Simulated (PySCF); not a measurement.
BeF, doublet, at a GFN2-xTB geometry (such geometries of metal compounds can be far from the true shape) (the spin is typed, not shown lowest); PySCF with M062X/6-31G, COSMO(dichloromethane).

The PySCF input:
```python
from pyscf import gto, scf, dft, solvent

mol = gto.M(
    atom='''
Be   -0.000000   -0.000000   -0.967263
F     0.000000    0.000000    0.429895
''',
    basis='6-31g',
    charge=0,
    spin=1,
    verbose=4,
)

mf = dft.UKS(mol)
mf.xc = 'm062x'
mf = mf.PCM()
mf.with_solvent.method = 'COSMO'
mf.with_solvent.eps = 8.93
mf.kernel()
```

Task: Predict the main parts of the log of this PySCF run.

Result: 
```
PySCF version 2.14.0

[INPUT] verbose = 4
[INPUT] num. atoms = 2
[INPUT] num. electrons = 13
[INPUT] charge = 0
[INPUT] spin (= nelec alpha-beta = 2S) = 1
[INPUT] symmetry False subgroup None
[INPUT] Mole.unit = angstrom
[INPUT] Symbol           X                Y                Z      unit          X                Y                Z       unit  Magmom
[INPUT]  1 Be     0.000000000000   0.000000000000  -0.967263000000 AA    0.000000000000   0.000000000000  -1.827862160425 Bohr   0.0
[INPUT]  2 F      0.000000000000   0.000000000000   0.429895000000 AA    0.000000000000   0.000000000000   0.812383812320 Bohr   0.0

nuclear repulsion = 13.6350932343514
number of shells = 10
number of NR pGTOs = 44
number of NR cGTOs = 18
basis = 6-31g
ecp = {}

******** <class 'pyscf.solvent._attach_solvent.PCMUKS'> ********
method = PCMUKS
initial guess = minao
damping factor = 0
level_shift factor = 0
DIIS = <class 'pyscf.scf.diis.CDIIS'>
diis_start_cycle = 1
diis_space = 8
diis_damp = 0
SCF conv_tol = 1e-09
SCF conv_tol_grad = None
SCF max_cycles = 50
direct_scf = True
direct_scf_tol = 1e-13
number electrons alpha = 7  beta = 6
XC library pyscf.dft.libxc version 7.1.2
    S. Lehtola, C. Steigemann, M. J. T. Oliveira, and M. A. L. Marques,  SoftwareX 7, 1–5 (2018)
XC functionals = m062x
    Y. Zhao and D. G. Truhlar,  Theor. Chem. Acc. 120, 215 (2008)
    Y. Zhao and D. G. Truhlar,  Theor. Chem. Acc. 120, 215 (2008)
radial grids:
    Treutler-Ahlrichs [JCP 102, 346 (1995); DOI:10.1063/1.469408] (M4) radial grids

becke partition: Becke, JCP 88, 2547 (1988); DOI:10.1063/1.454033
pruning grids: <function nwchem_prune>
grids dens level: 3
symmetrized grids: False
atomic radii adjust function: <function treutler_atomic_radii_adjust>
small_rho_cutoff = 0
******** <class 'pyscf.solvent.pcm.PCM'> (In testing) ********

WARN: PCM is an experimental feature. It is still in testing.
Features and APIs may be changed in the future.

lebedev_order = 29 (302 grids per sphere)
eps = 8.93
frozen = False
Set gradient conv threshold to 3.16228e-05
tot grids = 27984
PCM E_diel = -0.000519598639059737
Solvent Energy = -0.000519598639059737
init E= -114.54253667955

PCM E_diel = -0.0150074704680744
Solvent Energy = -0.0150074704680744
cycle= 1 E= -114.484296496546  delta_E= 0.0582  |g|= 0.391  |ddm|= 0.932

PCM E_diel = -0.00199959552901151
Solvent Energy = -0.00199959552901151
cycle= 2 E= -114.450676134705  delta_E= 0.0336  |g|= 0.545  |ddm|= 0.564
PCM E_diel = -0.00731540446611849
Solvent Energy = -0.00731540446611849
cycle= 3 E= -114.549569383844  delta_E= -0.0989  |g|= 0.0162  |ddm|= 0.267

PCM E_diel = -0.0071378184319302
Solvent Energy = -0.0071378184319302
cycle= 4 E= -114.550339388368  delta_E= -0.00077  |g|= 0.00473  |ddm|= 0.0644

PCM E_diel = -0.00713206952270841
Solvent Energy = -0.00713206952270841
cycle= 5 E= -114.550387546846  delta_E= -4.82e-05  |g|= 0.00113  |ddm|= 0.0167

PCM E_diel = -0.00714549076611379
Solvent Energy = -0.00714549076611379
cycle= 6 E= -114.55039060524  delta_E= -3.06e-06  |g|= 0.000275  |ddm|= 0.00499

PCM E_diel = -0.00714228824467374
Solvent Energy = -0.00714228824467374
cycle= 7 E= -114.550390667091  delta_E= -6.19e-08  |g|= 4.49e-05  |ddm|= 0.000594

PCM E_diel = -0.00714260512733001
Solvent Energy = -0.00714260512733001
cycle= 8 E= -114.550390669111  delta_E= -2.02e-09  |g|= 8.52e-06  |ddm|= 9.67e-05

PCM E_diel = -0.00714255234973132
Solvent Energy = -0.00714255234973132
cycle= 9 E= -114.55039066922  delta_E= -1.1e-10  |g|= 2.12e-06  |ddm|= 1.98e-05

PCM E_diel = -0.00714251067865361
Solvent Energy = -0.00714251067865361
Extra cycle  E= -114.550390669224  delta_E= -4.09e-12  |g|= 1.5e-06  |ddm|= 2.74e-06
converged SCF energy = -114.550390669224  <S^2> = 0.75055344  2S+1 = 2.0005534
```
